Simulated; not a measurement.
`FC(F)[O][ZnH]` + `BS` → `B[S][ZnH]` + `OC(F)F` at 400 K and 1 bar (ligand exchange at a Zn–O bond).

Isolated molecules relaxed with PBE0-D4/def2-TZVP; ΔE leaves out vibrations. CCSD(T)/CBS is the MP2 limit (def2-TZVPP, def2-QZVPP) plus CCSD(T) − MP2 in def2-TZVPP, frozen cores. This one scheme is used for every species. Scalar relativity is left out up to krypton. One conformer a species, not always the lowest.

| species | CCSD(T)/CBS energy (Eh) | H − E (kJ/mol) | S (J/(mol·K)) |
| --- | --- | --- | --- |
| `FC(F)[O][ZnH]` | -2092.41029 | 114.2 | 369.3 |
| `BS` | -424.38198 | 95.9 | 260.4 |
| `B[S][ZnH]` | -2202.78318 | 99.3 | 329.5 |
| `OC(F)F` | -314.01610 | 117.8 | 293.0 |

H − E and S are ideal-gas, rigid-rotor, harmonic terms from PBE0-D4/def2-TZVP, for one conformer and one mirror image of each species. 1 Eh = 2625.50 kJ/mol, R = 8.31446 J/(mol·K).

**Question.** By hand: ΔE, ΔH, ΔS and ΔG.

**Answer.** ΔE = (-2202.78318) + (-314.01610) − (-2092.41029) − (-424.38198) = -0.00701 Eh = -18.4 kJ/mol. Δ(H − E) = 99.3 + 117.8 − 114.2 − 95.9 = 7.0, so ΔH = -11.4 kJ/mol. ΔS = 329.5 + 293.0 − 369.3 − 260.4 = -7.2 J/(mol·K). ΔG = -11.4 − 400 × (-7.2)/1000 = -8.5 kJ/mol.

**Question.** By hand: the equilibrium constant, and the temperature at which ΔG would vanish if ΔH and ΔS stayed fixed.

**Answer.** log₁₀ K = −ΔG/(RT ln 10) = 1.1. ΔG = 0 at ΔH/ΔS = 1583 K, though so small a ΔS makes that figure unsure.

The number of gas molecules stays the same, so ΔS is small and ΔH decides. A doubt of 5 kJ/mol in ΔE shifts log₁₀ K by 0.7 here. Other conformers and mirror images would add mixing entropy, several J/(mol·K) or more a flexible species. Modes under 60 cm⁻¹, often nearly free rotors, make the harmonic entropy too high. These are equilibria of isolated gas molecules and say nothing of rates. Largest T1 diagnostic: 0.017 (customary marks: 0.02 for closed shells, 0.045 for open ones).

Wall times of runs on species here (5 to 7 atoms): PBE0-D4/def2-TZVPP single point (4 runs), 0.55 to 4.7 s each on 2 to 4 threads; MP2/def2-QZVPP single point, 7.5 s on 2 threads; CCSD(T)/def2-TZVPP single point (2 runs), 1.5 to 18 s each on 2 threads; CCSD(T)/def2-QZVPP single point, 12 s on 2 threads; PBE0-D4/def2-TZVP relaxation (4 runs), 4.1 to 49 s each on 2 to 4 threads; PBE0-D4/def2-TZVP vibrational analysis (4 runs), 8 s to 2.5 min each on 2 to 4 threads. They ran on AMD EPYC 7R13 or Arm Neoverse N1 (where recorded). Some hosts were shared, so the times are rough. The program was a development build.
